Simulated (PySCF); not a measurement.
Spectrum to structure. Level of theory: TDDFT B3LYP/def2-SVPD, vertical, gas phase, core orbitals frozen in the response in PySCF 2.14.0, density-fitted response routines. Geometries: GFN2-xTB, one conformer each.

| state | E (eV) | f | main configurations (H = HOMO, L = LUMO) |
| --- | --- | --- | --- |
| S1 | 6.79 | 0.040 | H-1→L (59%), H→L (26%) |
| S2 | 6.85 | 0.0093 | H→L+1 (67%), H-1→L+1 (18%), H-1→L (11%) |
| S3 | 7.13 | 0.024 | H-1→L+1 (72%), H→L+1 (23%) |
| S4 | 7.52 | 0.313 | H→L (58%), H-1→L (26%) |
| S5 | 7.68 | 0.032 | H→L+2 (69%), H→L+4 (21%) |
| S6 | 7.83 | 0.0086 | H→L+3 (91%) |
| S7 | 8.03 | 0.0076 | H→L+4 (72%), H→L+2 (18%) |
| S8 | 8.09 | 0.016 | H-2→L (55%), H-3→L (39%) |

Triplets computed (Tamm–Dancoff): 4.54, 6.61, 6.76 eV.

Orbital energies (eV): HOMO-3 -10.17, HOMO-2 -9.63, HOMO-1 -8.29, HOMO -7.82, LUMO -0.47, LUMO+1 -0.04, LUMO+2 0.79.

Problem. Which structure fits? All have the formula C5H7F3O.
A. `CO[C@H](C)C(F)=C(F)F`
B. `FC(F)(F)[C@H](C=C)CO`
C. `C=C(CO)C(F)(F)CF`
D. `FC[C@@]1(F)C[C@@H](F)CO1`
E. `C(C(F)=C(F)F)COC`

Solution. B. Its S1 lies at 6.79 eV; the nearest of the others has S1 at 6.44 eV. S1 is HOMO-1→LUMO (59%), HOMO→LUMO (26%). Löwdin shares by element: HOMO carbon 78% or more (atoms not listed hold the other 22%); LUMO carbon 68% or more, hydrogen 12% or more (atoms not listed hold the other 20%). At the same level the other candidates give, for their lowest levels:
- `FC[C@@]1(F)C[C@@H](F)CO1`: 7.95 eV (f 0.012); 8.38 eV (f 0.011); 8.52 eV (f 0.001); 8.69 eV (f 0.008); 8.87 eV (f 0.006); T1 7.82 eV; HOMO -8.57, LUMO 0.30 eV
- `COCCC(F)=C(F)F`: 6.26 eV (f 0.012); 6.71 eV (f 0.012); 6.91 eV (f 0.077); 6.92 eV (f 0.003); 7.11 eV (f 0.007); T1 4.55 eV; HOMO -7.01, LUMO 0.11 eV
- `CO[C@H](C)C(F)=C(F)F`: 6.44 eV (f 0.011); 6.64 eV (f 0.010); 6.92 eV (f 0.010); 7.07 eV (f 0.001); 7.43 eV (f 0.221); T1 4.54 eV; HOMO -7.44, LUMO -0.07 eV
- `C=C(CO)C(F)(F)CF`: 6.17 eV (f 0.008); 6.90 eV (f 0.070); 7.11 eV (f 0.004); 7.22 eV (f 0.205); 7.53 eV (f 0.011); T1 4.44 eV; HOMO -8.22, LUMO -1.13 eV

Shape of the structure used: `[CH2:1]=[CH:2][C@H:3]([CH2:4][OH:5])[C:6]([F:7])([F:8])[F:9]`: C1–C2–C3–C4 -119°, C2–C3–C4–O5 60°, C2–C3–C6–F7 62°, H–O5–C4–C3 62°.

Timing: 5 timed runs behind this (TDDFT B3LYP/def2-SVPD; inputs of 16 atoms) took 36 s to 1.8 min of wall time each (median 1.7 min), on one thread of Arm Neoverse N1 or Intel Xeon 6975P-C (where recorded). Some hosts were shared with other jobs.
